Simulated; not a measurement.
Input (BHLYP/def2-TZVPD):

Input:
```yaml
crystal:
  periodic: [false, false, false]
  atoms:
    - {symbol: Sb, position_ang: [-0.00000000, -0.00000000, -1.29665455]}
    - {symbol: Sb, position_ang: [0.00000000, 0.00000000, 1.29665455]}
basis:
  gaussian:
    orbitals: def2-TZVPD
hamiltonian:
  xc: {name: BHLYP}
total_charge: -1
magnetization: {spin_polarized: true, initial_magnetization: 1}
output: {forces: true}
```

End of the output:

```
WARN dft: RAYON_NUM_THREADS=1 ignored (pool sized by the plan → 1); use --threads N
Functional definition: BHLYP
integrals: 0.07 GiB planned
1016 factors; integrals over basis functions are off by at most 6.0e-4 eV
mean field: 0.70 GiB planned
mean field evaluation 1: about -13073.0724 eV, gradient 8.1e0 eV
mean field evaluation 2: about -13073.1834 eV, gradient 7.8e0 eV
mean field evaluation 4: about -13073.3899 eV, gradient 7.1e-1 eV
mean field evaluation 8: about -13073.4553 eV, gradient 7.2e-2 eV
mean field evaluation 16: about -13073.4553 eV, gradient 1.6e-5 eV
mean field evaluation 32: about -13073.4501 eV, gradient 5.5e-1 eV
mean field -13073.46250311 eV, -480.4408854780 hartree, gradient 2.1e-5 eV, S^2 0.905762; 7 other end points of the search recorded, 0 dependent functions left out
the calculation of the forces begins
reference -13073.46261627 eV, -480.4408896366 hartree; 24, 23 occupied and 88, 89 virtual orbitals, 1016 factors
Total energy: -13073.46261627 eV, -480.4408896366 hartree
Atom 0 at    -0.000000    -0.000000    -1.296655 Å, force     0.000000    -0.000000     0.368723 eV/Å
Atom 1 at     0.000000     0.000000     1.296655 Å, force    -0.000000     0.000000    -0.368723 eV/Å
Dipole moment:     0.000000    -0.000000     0.023608 e Å
```

The determinant is spin-contaminated: <S^2> is 0.91 against 0.75 for a pure state. It also breaks inversion symmetry (Mulliken charges -0.507 and -0.493 e): the small dipole comes from this broken-symmetry solution, and would be zero about the bond midpoint for a symmetric one.
